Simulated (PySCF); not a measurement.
Intended: H2Br3NSi (SMILES N[Si](Br)(Br)Br), singlet, geometry from GFN2-xTB, CASSCF(10,8)/STO-3G (PySCF).

PySCF was given this input:
```python
from pyscf import gto, scf, mcscf
import numpy

mol = gto.M(
    atom='''
N     2.076219   -0.629847   -0.260812
Si    0.462694   -0.145695   -0.036686
Br   -0.777493   -1.367160   -1.394915
Br    0.348019    1.996599   -0.558465
Br   -0.318898   -0.397826    2.028951
H     2.333643   -1.597698   -0.344018
H     2.848121   -0.060103    0.038329
''',
    basis='sto-3g',
    charge=0,
    spin=0,
    verbose=3,
)

mf = scf.RHF(mol)
mf.kernel()
mc = mcscf.CASSCF(mf, 10, 8)
mc.fix_spin_(ss=0.0)
mc.kernel()
occ = numpy.linalg.eigvalsh(mc.fcisolver.make_rdm1(mc.ci, mc.ncas, mc.nelecas))[::-1]
ss = mc.fcisolver.spin_square(mc.ci, mc.ncas, mc.nelecas)[0]
print('natural occupations', occ.round(4), ' <S^2>', round(ss, 4))
```

It wrote (shortened):

```
converged SCF energy = -7974.67583258294
CASSCF energy = -7974.73177009970
CASCI E = -7974.73177009970  E(CI) = -12.9333207923601  S^2 = 0.0000000
natural occupations [1.9846e+00 1.9805e+00 1.9797e+00 1.9778e+00 2.6100e-02 1.9000e-02
 1.5400e-02 1.3500e-02 1.9000e-03 1.4000e-03]  <S^2> 0.0
```

Task: What went wrong, and how is it mended?

Result: The numbers of orbitals and electrons are swapped; PySCF takes orbitals first. The run ends without an error, but with the wrong result: -7974.73177 Eh against -7974.71297 Eh for the correct input (-11.80 kcal/mol). Mend: CASSCF(mf, 8, 10).
```diff
 mf.kernel()
-mc = mcscf.CASSCF(mf, 10, 8)
+mc = mcscf.CASSCF(mf, 8, 10)
 mc.fix_spin_(ss=0.0)
```
